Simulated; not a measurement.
A set of 12 reactions (redistribution), with CCSD(T)/CBS values in kJ/mol:

```
                                                                                     reaction      ΔE
                    `C#CBCC` + `[F][In]([Cl])[O][SiH3]` → `CCBO[SiH3]` + `C#[C][In]([F])[Cl]`   -75.2
          `[OH][In]([SH])[SeH]` + `[SiH3]O[SiH3]` → `[OH][In]([SH])[O][SiH3]` + `[SiH3][SeH]`   107.6
                      `C=N[SiH2]CF` + `O[SiH](O)N[SiH3]` → `C=N[SiH2]N[SiH3]` + `O[SiH](O)CF`    14.9
                     `O[SiH]([GaH2])CF` + `[OH][GeH2][F]` → `O[SiH](O)CF` + `[F][GeH2][GaH2]`   -93.6
                        `CN[SiH2][SeH]` + `F[Si](F)(F)CS` → `SC[SiH2][SeH]` + `CN[Si](F)(F)F`   -14.0
                                      `SB[SiH2][SbH2]` + `BCN=C` → `C=N[SiH2][SbH2]` + `BCBS`  -114.4
         `[OH][Al]([GaH2])[CH2]F` + `CB[SiH3]` → `[SiH3][BH][GaH2]` + `[CH3][Al]([OH])[CH2]F`    26.0
`[OH][Al]([GaH2])[CH2]F` + `[CH3][AlH][CH2]F` → `[CH3][Al]([OH])[CH2]F` + `F[CH2][AlH][GaH2]`    -3.5
                                  `CN[SiH2][SeH]` + `SB(Cl)Cl` → `CN[SiH2]S` + `ClB(Cl)[SeH]`    15.3
                   `C[O][InH][NH2]` + `C[O][SnH2][SH]` → `C[O][In]([NH2])[SH]` + `C[O][SnH3]`   -14.2
       `[OH][Al]([GaH2])[CH2]F` + `CNC[SiH3]` → `[SiH3]C[NH][GaH2]` + `[CH3][Al]([OH])[CH2]F`  -107.4
                        `N=[C](Cl)[Ga]([F])[Cl]` + `NBBr` → `[F][Ga]([Cl])[Br]` + `N=C(Cl)BN`   -67.3
```

Calculated with an electronic-structure code (gas phase, PBE0-D4/def2-TZVP geometries, no zero-point term in ΔE). CBS: MP2 limit from def2 TZ/QZ plus the TZ coupled-cluster correction, frozen cores. Functionals use def2-TZVPP. B3LYP here is the variant with VWN-RPA as its local correlation; programs differ in this. def2 core potentials past Kr. For Br, Ga, Ge, In, Sb, Se, Sn outer-core shells are correlated without core-valence functions, which leaves a few kJ/mol of doubt a bond. Scalar relativity is left out up to krypton. Each species was taken in one conformer, which may not be the lowest.

(1) Give the mean, mean absolute and largest difference (level minus CCSD(T)/CBS, kJ/mol) for: PBE-D4, r2SCAN-D4, PBE0-D4, B3LYP-D4, ωB97X-V, ωB97M-V, PBE, r2SCAN, B3LYP, MP2/def2-TZVPP, CCSD(T)/def2-TZVPP, HF/def2-QZVPP, MP2/def2-QZVPP, CCSD/CBS(def2). (Best estimate.)

The largest T1 diagnostic in the set is 0.016, for `C[O][InH][NH2]` (customary mark 0.02).

CCSD(T)/CBS is a level of theory with its own doubt, and the functionals carry their triple-zeta basis error, so these figures describe this set and don't rank the functionals.

## Answers

(1) Computed: 
```tsv
level	mean	mean absolute	largest
PBE-D4	4.3	5.7	13.9
r2SCAN-D4	1.0	2.2	5.7
PBE0-D4	3.0	3.5	14.2
B3LYP-D4	2.2	3.0	8.6
ωB97X-V	1.8	2.7	9.2
ωB97M-V	0.4	2.4	-6.4
PBE	4.4	5.6	15.0
r2SCAN	1.1	2.2	5.7
B3LYP	2.3	4.2	10.1
MP2/def2-TZVPP	-1.4	3.4	-9.3
CCSD(T)/def2-TZVPP	0.1	2.2	-8.4
HF/def2-QZVPP	0.8	9.3	26.3
MP2/def2-QZVPP	-1.5	2.8	-11.0
CCSD/CBS(def2)	0.0	1.4	-4.3
```

Wall-clock times of runs on species here (4 to 14 atoms): PBE-D4/def2-TZVPP single point (42 runs), 0.95 to 10 s each; B3LYP-D4/def2-TZVPP single point (42 runs), 1.6 to 13 s each; wB97X-V/def2-TZVPP single point (42 runs), 2.5 to 25 s each; wB97M-V/def2-TZVPP single point (42 runs), 3.4 to 32 s each; PBE0-D4/def2-TZVP relaxation (42 runs), 6.5 s to 5.3 min each; PBE0-D4/def2-TZVP vibrational analysis (37 runs), 33 s to 6.7 min each. They ran on 2 to 4 threads of various AMD EPYC, Arm Neoverse and Intel Xeon processors (where recorded). Some hosts were shared, and the program was a development build.
